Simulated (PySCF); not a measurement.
# Si2GeH7SN

The system: Si2GeH7SN, a germylene (divalent Ge1, bonded to 1 N + 1 S); neutral, singlet. The structure, one conformer, was relaxed in the gas phase by PBE0-D3(BJ)/def2-SVP. No frequency run checks that it is a minimum.

SMILES: [SiH3][NH][Ge][S][SiH3]

Coordinates in Å:
```
Ge1     0.006   -0.406   -0.562
N2     -1.373    0.457    0.296
Si3    -3.048    0.455   -0.213
S4      1.601    0.308    0.899
Si5     3.331   -0.634    0.045
H6     -1.141    0.999    1.128
H7     -3.116   -0.423   -1.419
H8     -3.528    1.826   -0.569
H9     -3.949   -0.085    0.851
H10     3.927   -1.596    1.018
H11     4.353    0.397   -0.300
H12     2.933   -1.371   -1.195
```

Shieldings: GIAO PBE0/pcSseg-1. Shifts are against computed references at the same level: H TMS (σ 31.27 ppm), Si TMS (σ 352.0 ppm). Core levels by delta-SCF with SCAN, pcX-2 on the ionised atom and pcseg-1 elsewhere, spin-free X2C (2p3/2 is the spin-free 2p value less a third of a first-order spin-orbit splitting); from the vacuum level, for chosen atoms.

(1) Give the NMR and core-level values of the distinct atoms.

(2) By CAM-B3LYP/def2-SVPD (TDDFT singlets, Tamm-Dancoff triplets, ionisation by delta-SCF), where does absorption start, and what does vertical ionisation take?

## Answers

(1) 
```csv
atoms,bonded to,σ (ppm),δ (ppm),core level (eV)
Ge1,1 N + 1 S,798.5,-,-
N2,1 Ge + 1 Si + 1 H,106.6,-,1s 404.05
Si3,1 N + 3 H,405.3,-53.3,2p3/2 107.07
S4,1 Ge + 1 Si,473.9,-,2p3/2 168.17
Si5,1 S + 3 H,403.3,-51.3,2p3/2 107.04
H6,1 N,25.82,5.45,-
H7 H8 H9,1 Si,26.39,4.88,-
H10 H11 H12,1 Si,26.33,4.94,-
```

Values are those of this one static structure, with the three H of a rotating XH3 group averaged; atoms that internal rotation interchanges would show their mean in an NMR spectrum.

(2) The lowest singlet lies at 4.16 eV (f 0.021), the strongest of the first 6 at 5.90 eV (f 0.098), the lowest triplet at 3.04 eV; vertical ionisation takes 9.17 eV.

Shieldings and excitations lack spin-orbit coupling, which matters at and next to atoms heavier than Zn.

Run times: 3 timed runs behind this (inputs of 12 atoms) took 27 s to 2.1 min of wall time each, on one thread of Arm Neoverse V1. Of these: PBE0/pcSseg-1 NMR shielding, 27 s; TDDFT CAM-B3LYP/def2-SVPD, 2.1 min. This isn't a like-for-like benchmark. The hosts were shared with other jobs.
